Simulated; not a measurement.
Problem. These are the eigenvalues of the occupied orbitals of an atom or ion with whole-number occupations (hartree). All-electron calculation, scalar-relativistic Kohn-Sham, LB94 model potential, spin-polarised, spherical densities, finite nucleus; Fermi nuclear charge, rms radius of each element as measured or else 0.836 A^(1/3) + 0.57 fm. Program: a radial shooting solver on a logarithmic mesh with Libxc functionals.

| orbital | eigenvalue |
|---|---|
| 1s down | -3501.061 |
| 1s up | -3501.057 |
| 2s up | -685.8924 |
| 2s down | -685.8646 |
| 2p up | -595.0247 |
| 2p down | -595.0055 |
| 3s up | -215.2318 |
| 3s down | -215.2092 |
| 3p up | -189.2619 |
| 3p down | -189.2387 |
| 3d up | -163.8398 |
| 3d down | -163.7866 |
| 4s up | -92.79163 |
| 4s down | -92.66406 |
| 4p up | -83.52731 |
| 4p down | -83.39393 |
| 4d up | -73.62469 |
| 4d down | -73.50011 |

Which element is it, and in what charge state? The configuration may be excited. Open shells, if any, are filled with parallel spins first.

Solution. Z = 84, polonium, charge +40: Po40+ in [Kr] 4d8. The list shows which subshells hold electrons but not how many an open one holds; the 1s level, -3501.1 hartree, gives Z - s = 83.7 by -(Z - s)^2/2, which with screening and relativity narrows Z to a few neighbours, and the depths of the outer levels then fix element, charge and occupations together.

Timing: the calculation behind this needed 0.15 s of wall time on one thread (processor not recorded).
